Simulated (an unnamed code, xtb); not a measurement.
## C5H6N2: 9 structures ranked

9 gas-phase structures of C5H6N2, from a drawn sample of its isomers (lower ones may exist). Each was relaxed with GFN2-xTB; where two conformers were screened, the lower at r2SCAN-D4/def2-SVP is listed:

A. `C=Nc1cc[nH]c1`, a singlet
B. `Cc1cncnc1`, a singlet
C. `C=Cc1cc[nH]n1`, a singlet
D. `C=Nc1ccc[nH]1`, a singlet
E. `C=Cc1ncc[nH]1`, a singlet
F. `C=Cc1cn[nH]c1`, a singlet
G. `N#C[C@@H]1CC=NC1`, a singlet
H. `[H]/N=C\c1ccc[nH]1`, a singlet
I. `Cc1ccncn1`, a singlet

**Question.** Make a reasoned guess at their ranking by r2SCAN-D4/def2-SVP single-point energy.

**Answer.** Calculated order at r2SCAN-D4/def2-SVP: I (0.0), B (2.2), E (10.4), H (12.0), D (17.0), A (21.5), C (22.5), F (24.1), G (26.9) kcal/mol. Less than 1 kcal/mol parts A and C, so the order within that pair means little.

Energies above the lowest of each column, in kcal/mol; the last columns are at PBE0-D3(BJ)/def2-SVP geometries and were run for some of them only (a dash: not run or not comparable):

```tsv
structure	GFN2-xTB	HF/STO-3G	r2SCAN-D4/def2-SVP	PBE0-D3(BJ)/def2-SVP	CCSD(T)/def2-SVP + ΔMP2/def2-TZVPP
I	0.0	0.2	0.0	0.0	0.0
B	1.3	1.4	2.2	2.1	2.1
E	10.9	24.7	10.4	10.5	11.5
H	17.4	32.3	12.0	–	–
D	15.0	33.2	17.0	16.8	–
A	19.0	35.7	21.5	–	–
C	24.2	33.5	22.5	–	–
F	24.4	34.0	24.1	–	–
G	27.8	0.0	26.9	–	–
```

Every level run on I puts it lowest or level with the lowest. Flexible structures stand in one conformer each, not always the lowest. Frequencies (GFN2-xTB) were run for B, E, I alone. ΔMP2 is the change of the MP2 energy from the smaller to the larger basis.

Over these structures GFN2-xTB departs from r2SCAN-D4/def2-SVP by 1.6 kcal/mol on average once a common shift is removed. The r2SCAN-D4/def2-SVP energy: about 3.3 s on a shared host (unnamed code).

Hardware used for the timed runs behind this: 2 threads of Intel Xeon. The machines were shared with other jobs. The unnamed code was a development build.
